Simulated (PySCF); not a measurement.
C2H8B2.
Structure used (GFN2-xTB), in Å, numbered top down from 1:
```
atom  x, y, z in Å
B1    -0.7634    1.5858    0.3596
B2    -0.0706    0.1558   -0.0075
C3    -0.9199   -1.1518   -0.3177
C4     1.5071   -0.0435   -0.0087
H5    -1.0088    2.3980   -0.4518
H6    -1.0501    1.8936    1.4557
H7    -0.4091   -1.8584   -0.9684
H8    -1.0939   -1.6675    0.6275
H9    -1.9013   -0.9504   -0.7413
H10    2.0802    0.8797    0.0408
H11    1.7821   -0.6381    0.8628
H12    1.8490   -0.6038   -0.8771
```

The closed-shell SCF was solved with PySCF and density fitting under several settings on one GFN2-xTB geometry (grid level 2 and gas phase unless stated).

```csv
settings,basis functions,SCF cycles,E (Eh),HOMO (eV),LUMO (eV),dipole (D)
wB97X-D/def2-SVPD,144,11,-130.5605,-9.78,0.46,0.56
"B97-2/ANO-RCC-VDZP, grid level 1, damping 0.2 at the start, DIIS from the seventh cycle",96,12,-130.6866,-7.53,-1.32,0.60
BHandHLYP/def2-SVPD,144,10,-130.5184,-9.18,-0.47,0.51
```

Q: Estimate the rows for these settings: (1) CAM-B3LYP/pcSseg-1; (2) X3LYP/pcSseg-1, damping 0.2 at the start, DIIS from the seventh cycle, start guess vsap; (3) PBE/6-31G, start guess huckel.

A: 
```json
{"settings": "CAM-B3LYP/pcSseg-1", "basis functions": "108", "SCF cycles": "11", "E (Eh)": "-130.5830", "HOMO (eV)": "-9.32", "LUMO (eV)": "-0.36", "dipole (D)": "0.56"}
{"settings": "X3LYP/pcSseg-1, damping 0.2 at the start, DIIS from the seventh cycle, start guess vsap", "basis functions": "108", "SCF cycles": "21", "E (Eh)": "-130.6072", "HOMO (eV)": "-7.74", "LUMO (eV)": "-1.60", "dipole (D)": "0.60"}
{"settings": "PBE/6-31G, start guess huckel", "basis functions": "52", "SCF cycles": "11", "E (Eh)": "-130.4458", "HOMO (eV)": "-6.21", "LUMO (eV)": "-2.05", "dipole (D)": "0.84"}
```

Q: Over all rows, what range does the HOMO–LUMO gap span?

A: From 4.16 eV (PBE/6-31G, start guess huckel) to 10.24 eV (wB97X-D/def2-SVPD). The functional of the narrowest has no exact exchange, that of the widest range-separated exact exchange.

Q: And the dipole moment?

A: From 0.51 D (BHandHLYP/def2-SVPD) to 0.84 D (PBE/6-31G, start guess huckel); the largest is 1.65 times the smallest, and the median is 0.58 D.

wB97X-D ran without the empirical dispersion term, which would shift the total energy alone. Cycle counts include a coarse-grid stage where the run had one. ANO-RCC sets were contracted for a scalar-relativistic Hamiltonian, but ran non-relativistically here.

Wall times with 12 atoms in the input: PBE/6-31G NMR shielding, 21 s; TDDFT wB97X-D/def2-SVPD, 24 s; CAM-B3LYP/pcSseg-1 NMR shielding, 25 s; B97-2/ANO-RCC-VDZP indirect spin-spin coupling, 54 s; X3LYP/pcSseg-1 NMR shielding, 56 s; BHandHLYP/def2-SVPD indirect spin-spin coupling, 65 s. They ran on one thread of Arm Neoverse N1 or Intel Xeon at 2.5 GHz. The times give a sense of scale, and aren't a controlled comparison. The hosts were shared with other jobs.
